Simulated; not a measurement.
The numbers below are computed, except where a source is named.
Species: Ac3+. Configuration: [Rn] (the NIST ground configuration). Level of theory: non-relativistic Kohn-Sham, LDA (Slater exchange, Perdew-Wang correlation), spin-polarised, spherical densities, point nucleus; relativity is left out, which matters for an element this heavy (a radial shooting solver on a logarithmic mesh with Libxc functionals).

Radial electron density D(r) = 4 pi r^2 rho(r):

| r (bohr) | D(r) (e/bohr) |
|---|---|
| 0.001179 | 7.183 |
| 0.001584 | 12.08 |
| 0.00213 | 19.82 |
| 0.002864 | 31.44 |
| 0.003851 | 47.72 |
| 0.005177 | 68.26 |
| 0.00696 | 90.32 |
| 0.009358 | 108.2 |
| 0.01258 | 115.3 |
| 0.01692 | 110.9 |
| 0.02274 | 106.9 |
| 0.03033 | 120.7 |
| 0.04078 | 151.1 |
| 0.05483 | 164.0 |
| 0.07372 | 145.8 |
| 0.09911 | 143.0 |
| 0.1333 | 158.3 |
| 0.1792 | 126.0 |
| 0.2409 | 100.8 |
| 0.3238 | 115.1 |
| 0.4354 | 76.90 |
| 0.5854 | 37.75 |
| 0.787 | 32.54 |
| 1.05 | 19.25 |
| 1.411 | 9.229 |
| 1.897 | 6.261 |
| 2.551 | 2.540 |
| 3.43 | 0.4018 |
| 4.611 | 0.01979 |
| 6.2 | 0.0002239 |

D(r) has 4 maxima, at r = 0.0128, 0.0523, 0.131, 0.319 bohr, and minima at 0.0217, 0.0872, 0.231 bohr, inside which lie 1.91, 11.41, 30.66 electrons.

Time and hardware: the calculation behind this took 0.33 s (wall time) on one thread (processor not recorded).
